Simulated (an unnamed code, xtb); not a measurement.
One start relaxed at several levels (xtb for GFN2-xTB, else the unnamed code in def2-TZVP; the unnamed code runs restricted): [Al(Et)2]+ (intended: SMILES C[CH2][Al+][CH2]C), all coordinates scaled by 0.88.

```xyz
15

Al     0.0428     0.0681     0.1825
C      0.8704     1.4479    -0.4907
C      2.0569     1.1005    -1.0692
H      1.0322     2.1072     0.2048
H      0.3026     1.8796    -1.1514
H      1.9316     0.4777    -1.7876
H      2.6571     0.7074    -0.4329
H      2.4764     1.8842    -1.4264
C     -0.7817    -1.3094     0.8636
C     -2.1380    -1.2230     0.7368
H     -0.5502    -1.3870     1.8047
H     -0.4682    -2.1242     0.4356
H     -2.4049    -1.1799    -0.1832
H     -2.4847    -0.4503     1.1868
H     -2.5423    -1.9988     1.1265
```
Charge +1, spin multiplicity 1.

Bonds are judged by distance (1.2 times the sum of covalent radii, 1.32 for bridging hydrogen, 1.5 where pieces are held stiffly; atoms across a flat four-ring of two O, N, S or halogen bridges, and doubly bridged s-block atoms, are not joined).

```csv
level,first stationary point,lowering from it (kcal/mol),final structure,point group,Al–C bonds (Å),C–C bonds (Å),C–H bonds (Å),lowest mode (cm⁻¹),"rough cost (core-s, shared machine)"
GFN2-xTB,minimum,0.0,same bonds,C2,1.981,1.550,1.088 to 1.105,22,-
PBE,very flat minimum (lowest mode 9i cm⁻¹; its symmetry is not resolved),0.0,same bonds,C2,1.943,1.544,1.098 to 1.105,9i,400
PBE0,very flat minimum (lowest mode 5 cm⁻¹; its symmetry is not resolved),0.0,same bonds,C2,1.927,1.536,1.091 to 1.097,5,800
```

GFN2-xTB: Another start of this set ends 8.80 kcal/mol lower at this level (bonds 2 Al–C, 2 Al–H, 3 C–C, 8 C–H; C2).
PBE: Another start of this set ends 3.58 kcal/mol lower at this level, as a different isomer, [Al(Me)(n-Pr)]+ (bonds 2 Al–C, 2 C–C, 10 C–H; C1).
PBE0: Another start of this set ends 3.86 kcal/mol lower at this level, as a different isomer, [Al(Me)(n-Pr)]+ (bonds 2 Al–C, 2 C–C, 10 C–H; C1).
